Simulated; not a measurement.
The numbers below are computed, except where a source is named.
All-electron atom: Rf in [Rn] 5f14 6d2 7s1 7p1 (not the ground configuration).

Level of theory: Dirac Kohn-Sham, BLYP, spin-unpolarised, spherical densities, finite nucleus; open shells fill j = l - 1/2 first; Fermi nuclear charge, rms radius 5.95 fm (estimated from 0.836 A^(1/3) + 0.57 fm) (a radial shooting solver on a logarithmic mesh with Libxc functionals).

Energy parts (hartree):
| part | energy |
|---|---|
| total | -38714.4231 |
| kinetic | 51358.7825 |
| electron-nucleus | -103614.8128 |
| Hartree | 14148.8367 |
| exchange-correlation | -607.2294 |

Orbitals (lengths in bohr, moments of r in powers of bohr):
orbital  occ.  eigenvalue (hartree)      <r^2>
1s1/2       2             -5774.528  0.0001814
2s1/2       2             -1132.906   0.002612
2p1/2       2             -1099.534   0.001735
2p3/2       4             -835.1899   0.002887
3s1/2       2             -296.7433    0.01705
3p1/2       2             -280.8974    0.01506
3p3/2       4             -218.0787    0.02105
3d3/2       4             -193.2001    0.01554
3d5/2       6             -181.5304    0.01710
4s1/2       2             -80.83426    0.07727
4p1/2       2             -73.31267    0.07571
4p3/2       4             -55.96265     0.1007
4d3/2       4             -44.14764    0.09712
4d5/2       6             -41.14588     0.1045
4f5/2       6             -25.57936    0.09258
4f7/2       8             -24.72642    0.09594
5s1/2       2             -19.13639     0.3096
5p1/2       2             -15.93691     0.3265
5p3/2       4             -11.28192     0.4348
5d3/2       4              -6.60913     0.5144
5d5/2       6              -5.92934     0.5575
6s1/2       2              -2.82630      1.467
6p1/2       2              -1.83124      1.794
6p3/2       4              -1.08377      2.691
5f5/2       6              -0.70215      1.045
5f7/2       8              -0.59259      1.121
7s1/2       1              -0.22951      12.03
6d3/2       2              -0.11731      8.345
7p1/2       1              -0.08498      22.55
6d5/2       0              -0.08427      10.54
7p3/2       0              -0.04561      38.54

The highest occupied level is 7p1/2 at -2.313 eV. Summed over all electrons, <r^2> = 95.59 bohr^2, which gives a Langevin (diamagnetic) susceptibility term of -75.7 x 10^-6 cm^3/mol. The density falls to 0.001 e/bohr^3 at r = 5.13 bohr. The electron density at the nucleus is 1.719e+07 e/bohr^3.

The calculation behind this took 0.24 s of wall time on one thread (processor not recorded).
